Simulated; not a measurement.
# Molecular dynamics of CH$_{9}$FOSi$_{3}$

Input:

```yaml
crystal:
  periodic: [false, false, false]
  atoms:
    - { symbol: F, position_ang: [-1.948756, -0.498956, 0.674463] }
    - { symbol: C, position_ang: [-1.581239, -1.045168, -0.61422] }
    - { symbol: Si, position_ang: [0.351682, -0.682059, -0.805115] }
    - { symbol: Si, position_ang: [1.325363, -1.488607, 1.173657] }
    - { symbol: O, position_ang: [0.352788, 1.020973, -0.816295] }
    - { symbol: Si, position_ang: [0.038096, 2.560512, -0.219676] }
    - { symbol: H, position_ang: [-2.052182, -0.389312, -1.382359] }
    - { symbol: H, position_ang: [-1.789251, -2.054193, -0.830865] }
    - { symbol: H, position_ang: [0.973578, -1.31527, -2.037906] }
    - { symbol: H, position_ang: [0.389759, -2.659062, 1.474834] }
    - { symbol: H, position_ang: [1.318372, -0.634106, 2.39045] }
    - { symbol: H, position_ang: [2.752492, -1.861616, 0.895483] }
    - { symbol: H, position_ang: [0.375229, 2.814596, 1.252986] }
    - { symbol: H, position_ang: [-1.39946, 2.924268, -0.343764] }
    - { symbol: H, position_ang: [0.891826, 3.567149, -1.003585] }
basis:
  gaussian: { orbitals: "6-31G" }
hamiltonian:
  xc: pbe0
  dispersion: d4
md:
  timestep: 1.0
  n_steps: 100
  ensemble: nve
  temperature: 1000.0
  initial_velocities: maxwell_boltzmann
  seed: 509062
  masses: [{ species: H, mass: 10.0 }]
```

Launched with:

```bash
$ dft run input.yaml --threads 1 --pin off --max-ram 2048MiB --backend cpu --events-out ev --progress --plain --runs-dir out
```

It goes on from the last frame of an earlier run, with new velocities.

Output, in part (step lines, the closing report, with atoms numbered from 0):

```
md step     0: t =     0.00 fs  T =  1000.0 K  F+E_penalty+E_count = -29559.59606572 eV  E_kin = 1.680380 eV  conserved = -29557.91568573 eV  (26 SCF iters)
[... lines left out ...]
Total energy: -29559.06860990 eV, -1086.2757355575 hartree
Atom 0 at    -2.021915    -1.984063     0.506597 Å, force     0.171155     0.623016    -0.238012 eV/Å
Atom 1 at    -1.782858    -1.131033    -0.642366 Å, force     0.161157     1.948477     0.661214 eV/Å
Atom 2 at     0.218614    -0.561915    -0.716144 Å, force    -1.395811    -1.331841    -0.548365 eV/Å
Atom 3 at     1.286752    -1.517418     1.141053 Å, force     0.344366     0.500145     1.285797 eV/Å
Atom 4 at     0.448756     1.110253    -0.538564 Å, force     0.021002    -0.169811    -0.226571 eV/Å
Atom 5 at     0.266318     2.781262    -0.242938 Å, force    -0.162181     0.228016     0.079896 eV/Å
Atom 6 at    -2.535984    -0.240930    -0.658330 Å, force     1.379025    -1.425128     0.346123 eV/Å
Atom 7 at    -1.994691    -1.740409    -1.489337 Å, force    -0.098207    -0.566249    -0.993374 eV/Å
Atom 8 at     0.750859    -1.215783    -2.065676 Å, force    -0.340852     0.923741     0.745824 eV/Å
Atom 9 at     0.481397    -2.210716     2.305710 Å, force     0.578358     0.325624    -1.056433 eV/Å
Atom 10 at     1.570895    -0.091842     1.624979 Å, force     0.036097    -0.305958     0.394093 eV/Å
Atom 11 at     2.729714    -2.040406     0.987474 Å, force    -0.723643    -0.143017    -0.121797 eV/Å
Atom 12 at     0.221335     3.155689     1.266020 Å, force     0.184250    -0.345419    -0.721243 eV/Å
Atom 13 at    -1.118082     3.138122    -0.799879 Å, force     0.487867     0.111120     0.049924 eV/Å
Atom 14 at     1.423733     3.544006    -0.940276 Å, force    -0.642585    -0.372716     0.342924 eV/Å
Dipole moment:    -0.031097     0.296544    -0.364814 e Å
```

The steps, from the saved trajectory:

```json
{"time (fs)": "0.0", "T (K)": "1000", "potential energy less start (eV)": "0.000", "conserved less start (meV/atom)": "0.00"}
{"time (fs)": "3.0", "T (K)": "960", "potential energy less start (eV)": "0.067", "conserved less start (meV/atom)": "0.00"}
{"time (fs)": "6.0", "T (K)": "876", "potential energy less start (eV)": "0.208", "conserved less start (meV/atom)": "0.03"}
{"time (fs)": "9.0", "T (K)": "781", "potential energy less start (eV)": "0.369", "conserved less start (meV/atom)": "0.08"}
{"time (fs)": "12.0", "T (K)": "737", "potential energy less start (eV)": "0.443", "conserved less start (meV/atom)": "0.10"}
{"time (fs)": "15.0", "T (K)": "770", "potential energy less start (eV)": "0.388", "conserved less start (meV/atom)": "0.06"}
{"time (fs)": "18.0", "T (K)": "829", "potential energy less start (eV)": "0.287", "conserved less start (meV/atom)": "-0.01"}
{"time (fs)": "21.0", "T (K)": "825", "potential energy less start (eV)": "0.293", "conserved less start (meV/atom)": "-0.05"}
{"time (fs)": "24.0", "T (K)": "733", "potential energy less start (eV)": "0.450", "conserved less start (meV/atom)": "0.03"}
{"time (fs)": "27.0", "T (K)": "632", "potential energy less start (eV)": "0.620", "conserved less start (meV/atom)": "0.06"}
{"time (fs)": "30.0", "T (K)": "567", "potential energy less start (eV)": "0.728", "conserved less start (meV/atom)": "0.07"}
{"time (fs)": "33.0", "T (K)": "560", "potential energy less start (eV)": "0.740", "conserved less start (meV/atom)": "0.12"}
{"time (fs)": "36.0", "T (K)": "652", "potential energy less start (eV)": "0.587", "conserved less start (meV/atom)": "0.08"}
{"time (fs)": "39.0", "T (K)": "791", "potential energy less start (eV)": "0.350", "conserved less start (meV/atom)": "-0.04"}
{"time (fs)": "42.0", "T (K)": "853", "potential energy less start (eV)": "0.246", "conserved less start (meV/atom)": "-0.08"}
{"time (fs)": "45.0", "T (K)": "784", "potential energy less start (eV)": "0.363", "conserved less start (meV/atom)": "0.01"}
{"time (fs)": "48.0", "T (K)": "686", "potential energy less start (eV)": "0.529", "conserved less start (meV/atom)": "0.11"}
{"time (fs)": "51.0", "T (K)": "665", "potential energy less start (eV)": "0.564", "conserved less start (meV/atom)": "0.07"}
{"time (fs)": "54.0", "T (K)": "682", "potential energy less start (eV)": "0.534", "conserved less start (meV/atom)": "0.00"}
{"time (fs)": "57.0", "T (K)": "673", "potential energy less start (eV)": "0.549", "conserved less start (meV/atom)": "0.04"}
{"time (fs)": "60.0", "T (K)": "670", "potential energy less start (eV)": "0.556", "conserved less start (meV/atom)": "0.08"}
{"time (fs)": "63.0", "T (K)": "714", "potential energy less start (eV)": "0.481", "conserved less start (meV/atom)": "0.02"}
{"time (fs)": "66.0", "T (K)": "741", "potential energy less start (eV)": "0.434", "conserved less start (meV/atom)": "-0.05"}
{"time (fs)": "69.0", "T (K)": "680", "potential energy less start (eV)": "0.538", "conserved less start (meV/atom)": "0.00"}
{"time (fs)": "72.0", "T (K)": "603", "potential energy less start (eV)": "0.669", "conserved less start (meV/atom)": "0.14"}
{"time (fs)": "75.0", "T (K)": "656", "potential energy less start (eV)": "0.579", "conserved less start (meV/atom)": "0.08"}
{"time (fs)": "78.0", "T (K)": "769", "potential energy less start (eV)": "0.387", "conserved less start (meV/atom)": "-0.09"}
{"time (fs)": "81.0", "T (K)": "769", "potential energy less start (eV)": "0.388", "conserved less start (meV/atom)": "-0.04"}
{"time (fs)": "84.0", "T (K)": "699", "potential energy less start (eV)": "0.507", "conserved less start (meV/atom)": "0.07"}
{"time (fs)": "87.0", "T (K)": "673", "potential energy less start (eV)": "0.550", "conserved less start (meV/atom)": "0.04"}
{"time (fs)": "90.0", "T (K)": "669", "potential energy less start (eV)": "0.557", "conserved less start (meV/atom)": "0.00"}
{"time (fs)": "93.0", "T (K)": "642", "potential energy less start (eV)": "0.601", "conserved less start (meV/atom)": "0.03"}
{"time (fs)": "96.0", "T (K)": "626", "potential energy less start (eV)": "0.630", "conserved less start (meV/atom)": "0.09"}
{"time (fs)": "99.0", "T (K)": "668", "potential energy less start (eV)": "0.557", "conserved less start (meV/atom)": "0.02"}
```

All steps were run. The conserved energy stayed within 0.15 meV per atom of its start (net change -0.014 meV per atom), so the integration is sound. A run of 0.1 ps of so small a system gives no equilibrium averages. Limits of this set-up: no polarisation functions.

The same pairs are bonded in the first frame and the last. Pairs count as bonded within 1.25 times the sum of covalent radii (0.12 Å more for H–H).

Last frame:

```xyz
15
Properties=species:S:1:pos:R:3
F -2.022 -1.984 0.507
C -1.783 -1.131 -0.642
Si 0.219 -0.562 -0.716
Si 1.287 -1.517 1.141
O 0.449 1.110 -0.539
Si 0.266 2.781 -0.243
H -2.536 -0.241 -0.658
H -1.995 -1.740 -1.489
H 0.751 -1.216 -2.066
H 0.481 -2.211 2.306
H 1.571 -0.092 1.625
H 2.730 -2.040 0.988
H 0.221 3.156 1.266
H -1.118 3.138 -0.800
H 1.424 3.544 -0.940
```

Time of the run: 12 min on 1 thread of Arm Neoverse V1, on a shared host, peak memory 0.21 GiB.
